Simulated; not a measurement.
A set of 12 reactions (ligand exchange), with CCSD(T)/CBS values in kJ/mol:

| reaction | ΔE |
| --- | --- |
| `[AlH2]/[CH]=C1/C[SiH2]1` + `[SiH3]S` → `[AlH2][S][SiH3]` + `C=C1C[SiH2]1` | -114.5 |
| `OC(F)=C=N[SiH3]` + `[SH][AlH][SH]` → `[SiH3][S][AlH][SH]` + `N=C=C(O)F` | -13.6 |
| `C[SiH](C)[SnH3]` + `[NH2][GaH2]` → `C[SiH](C)[NH][GaH2]` + `[SnH4]` | -33.9 |
| `O/C=C/[SiH2][SiH3]` + `O=C(O)O` → `O=C(O)O[SiH3]` + `O/C=C/[SiH3]` | -86.2 |
| `OBCCCl` + CH₃SH → `CSBO` + `CCCl` | -69.9 |
| `CN[SiH2][GaH2]` + CH₃NH₂ → `C[NH][GaH2]` + `CN[SiH3]` | -49.0 |
| `BN([SiH3])[CH2][AlH2]` + `N[SiH3]` → `[AlH2][NH][SiH3]` + `BN(C)[SiH3]` | -99.3 |
| `CS[SiH2]O` + `NC=O` → `O=CN[SiH2]O` + CH₃SH | -6.9 |
| `C[SiH2]BCCl` + NH₃ → `C[SiH2]N` + `BCCl` | -51.3 |
| `P[SiH]1CN1` + H₂Se → `P[SeH]` + `C1N[SiH2]1` | 8.8 |
| `C=C[SiH2]Cl` + H₂S → `C=C[SiH2]S` + HCl | 38.0 |
| `C=C[SiH2]O[SiH2]F` + `OC[SeH]` → `F[SiH2]OC[SeH]` + `C=C[SiH2]O` | 21.4 |

Calculated with an electronic-structure code (gas phase, PBE0-D4/def2-TZVP geometries, no zero-point term in ΔE). CBS: MP2 limit from def2 TZ/QZ plus the TZ coupled-cluster correction, frozen cores. This one scheme is used for every species. Double bonds are as drawn, so ΔE can hold a change between cis and trans. DFT in def2-TZVPP. B3LYP here is the variant with VWN-RPA as its local correlation; programs differ in this. def2 core potentials past Kr. For Ga, Se, Sn outer-core shells are correlated without core-valence functions, which leaves a few kJ/mol of doubt a bond. Scalar relativity is left out up to krypton. One conformer a species, not always the lowest. Close contacts that the SMILES don't draw, and that count in the energies: H···Al 1.95 Å in `BN([SiH3])[CH2][AlH2]`; Cl···B 2.17 Å in `C[SiH2]BCCl`.

Question: Give the mean, mean absolute and largest difference (level minus CCSD(T)/CBS, kJ/mol) for: PBE-D4, B3LYP-D4, ωB97M-V, B2PLYP, r2SCAN, PBE0, B3LYP, SCS-MP2/def2-TZVPP, CCSD(T)/def2-TZVPP, HF/def2-QZVPP, MP2/def2-QZVPP, SCS-MP2/def2-QZVPP, HF/CBS(def2), MP2/CBS(def2). (An estimate is asked.)

Answer: The calculation gave: 
```csv
level,mean,mean absolute,largest
PBE-D4,6.9,10.3,26.2
B3LYP-D4,0.4,3.0,-4.8
ωB97M-V,-0.2,2.6,-7.1
B2PLYP,-1.4,4.2,-10.6
r2SCAN,1.4,2.9,7.8
PBE0,4.7,6.1,18.8
B3LYP,0.3,5.0,-14.4
SCS-MP2/def2-TZVPP,-3.5,5.5,-11.4
CCSD(T)/def2-TZVPP,-0.5,2.4,-8.9
HF/def2-QZVPP,-7.2,14.8,-48.9
MP2/def2-QZVPP,-2.2,3.0,-8.0
SCS-MP2/def2-QZVPP,-3.3,5.0,-11.4
HF/CBS(def2),-7.2,14.9,-49.1
MP2/CBS(def2),-1.9,3.0,-7.1
```

The largest T1 diagnostic in the set is 0.016, for `NC=O` (customary mark 0.02).

CCSD(T)/CBS is a level of theory with its own doubt, and the functionals carry their triple-zeta basis error, so these figures describe this set and don't rank the functionals.

Wall-clock times of runs on species here (2 to 15 atoms): PBE-D4/def2-TZVPP single point (47 runs), 0.2 to 8.5 s each on 2 to 4 threads, plus one NVIDIA H100 GPU for 3 of the runs; B97M-V/def2-TZVPP single point (39 runs), 0.55 to 19 s each on 2 to 4 threads, plus one NVIDIA H100 GPU for 2 of the runs; MP2/def2-QZVPP single point (35 runs), 3.3 to 44 s each on 2 to 4 threads, plus one NVIDIA H100 GPU for 3 of the runs; PBE0-D4/def2-TZVP vibrational analysis (39 runs), 1.5 s to 4.5 min each on 2 to 4 threads, plus one NVIDIA H100 GPU for 3 of the runs. They ran on various AMD EPYC, Arm Neoverse and Intel Xeon processors (where recorded). Some hosts and some GPUs were shared, so the times are rough. The program was a development build.
